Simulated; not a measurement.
One change: `[ZnH][C]1=C[SiH2]1` becomes `C[SiH2]C1=C[SiH2]1`.

PBE0-D4/def2-TZVP geometries, multiplicity 1. Each molecule was computed in one conformer, which needn't be the lowest.

Scalar relativity is left out up to krypton.

```
                               property  `[ZnH][C]1=C[SiH2]1`
  HOMO–LUMO gap (B3LYP/def2-TZVPP) / eV                  4.88
      LUMO energy (PBE/def2-TZVPP) / eV                 -2.10
     HOMO energy (PBE0/def2-TZVPP) / eV                 -6.51
    LUMO energy (B3LYP/def2-TZVPP) / eV                 -1.44
HOMO–LUMO gap (ωB97M-V/def2-TZVPP) / eV                  9.00
      HOMO energy (PBE/def2-TZVPP) / eV                 -5.53
```

**Question.** What does the change do to each property? (Best estimate.)

**Answer.** Computed: 
```
                               property  `C[SiH2]C1=C[SiH2]1`  shift
  HOMO–LUMO gap (B3LYP/def2-TZVPP) / eV                  5.96   1.08
      LUMO energy (PBE/def2-TZVPP) / eV                 -1.72   0.38
     HOMO energy (PBE0/def2-TZVPP) / eV                 -7.04  -0.53
    LUMO energy (B3LYP/def2-TZVPP) / eV                 -0.87   0.57
HOMO–LUMO gap (ωB97M-V/def2-TZVPP) / eV                 10.59   1.59
      HOMO energy (PBE/def2-TZVPP) / eV                 -5.95  -0.42
```

With PBE0 the HOMO falls by 0.53 eV and the LUMO rises by 0.52 eV, so the gap widens by about 1.05 eV. PBE moves the HOMO by -0.42 eV and ωB97M-V by -0.59 eV.

B3LYP here is the variant with VWN-RPA as its local correlation; programs differ in this.

Positive LUMOs are unbound, so they and the gaps depend on the basis.

Wall-clock times of runs on species here (8 to 13 atoms): PBE0-D4/def2-TZVPP single point (2 runs), 2.9 to 3.9 s each; wB97M-V/def2-TZVPP single point (2 runs), 11 to 15 s each; PBE0-D4/def2-TZVP relaxation (2 runs), 26 to 33 s each. They ran on 4 threads of Arm Neoverse V1. The hosts were shared with other jobs. The program was a development build.
